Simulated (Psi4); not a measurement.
Input for Psi4:
```
memory 2 GB

molecule mol {
0 1
O    -0.007985   -0.002511    1.150908
C    -0.007729    1.078552    0.354762
C     0.002839   -1.080090    0.350126
C     0.003161    0.710581   -0.954111
C     0.010099   -0.706412   -0.957154
H    -0.015720    2.039412    0.829826
H     0.004267   -2.043014    0.821059
H     0.005929    1.357590   -1.807037
H     0.019184   -1.349694   -1.812851
}

set {
  basis 6-311g**
  reference rks
}

energy('b3lyp')
print_variables()
```

Q: What is the computed dipole moment (Psi4 with B3LYP/6-311G**)?

A: 0.57 D

Q: Give the number of basis functions at the level B3LYP/6-311G**.

A: 114

Q: Predict the nuclear repulsion energy from B3LYP/6-311G**.

A: 162.2115 Eh

Q: What total energy does B3LYP/6-311G** give?

A: -230.0824 Eh
